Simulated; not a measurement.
Reaction (redistribution): `N[Si]1([AlH2])CO1` + `OBCCl` → `OB[CH2][AlH2]` + `N[Si]1(Cl)CO1`

Program: an electronic-structure code. Geometries: PBE0-D4/def2-TZVP. ΔE: electronic, gas phase. CCSD(T)/CBS adds triple-zeta CCSD(T) − MP2 to the extrapolated MP2 energy (def2 sets, frozen cores). Functionals use def2-TZVPP. B3LYP here is the variant with VWN-RPA as its local correlation; programs differ in this. Each species was taken in one conformer, which may not be the lowest.

| level | ΔE (kcal/mol) | difference from CCSD(T)/CBS |
| --- | --- | --- |
| PBE-D4 | -37.9 | 5.2 |
| r2SCAN-D4 | -43.4 | -0.3 |
| PBE0-D4 | -40.6 | 2.5 |
| B3LYP-D4 | -41.6 | 1.5 |
| ωB97X-V | -42.1 | 1.0 |
| ωB97M-V | -44.7 | -1.6 |
| B2PLYP | -43.1 | 0.0 |
| PBE | -37.7 | 5.4 |
| r2SCAN | -43.4 | -0.3 |
| PBE0 | -40.4 | 2.7 |
| B3LYP | -41.3 | 1.8 |
| HF/def2-TZVPP | -45.4 | -2.3 |
| MP2/def2-TZVPP | -46.3 | -3.2 |
| SCS-MP2/def2-TZVPP | -44.8 | -1.7 |
| CCSD/def2-TZVPP | -43.5 | -0.4 |
| CCSD(T)/def2-TZVPP | -42.8 | 0.3 |
| HF/def2-QZVPP | -45.5 | -2.4 |
| MP2/def2-QZVPP | -46.4 | -3.3 |
| SCS-MP2/def2-QZVPP | -45.1 | -2.0 |
| HF/CBS(def2) | -45.5 | -2.4 |
| MP2/CBS(def2) | -46.5 | -3.4 |
| CCSD/CBS(def2) | -43.7 | -0.6 |
| CCSD(T)/CBS | -43.1 | 0 |

Largest T1 diagnostic among the species: 0.014.

From PBE to PBE0 (25 % exact exchange), in def2-TZVPP and without D4, ΔE moves by −2.7 kcal/mol.

CCSD(T)/CBS has its own doubt, a few kJ/mol and more with outer-core shells, so smaller differences from it don't rank the levels.

Wall-clock times of runs on species here (8 to 11 atoms): PBE-D4/def2-TZVPP single point (4 runs), 1.8 to 3.5 s each on 2 to 4 threads; r2SCAN-D4/def2-TZVPP single point (4 runs), 3.5 to 7 s each on 2 to 4 threads; MP2/def2-QZVPP single point (4 runs), 12 to 28 s each on 2 to 4 threads; PBE0-D4/def2-TZVP vibrational analysis (2 runs), 95 s to 2.6 min each on 2 threads. They ran on Arm Neoverse V1 or Arm Neoverse V2. The hosts were shared, so the times are rough. The program was a development build.
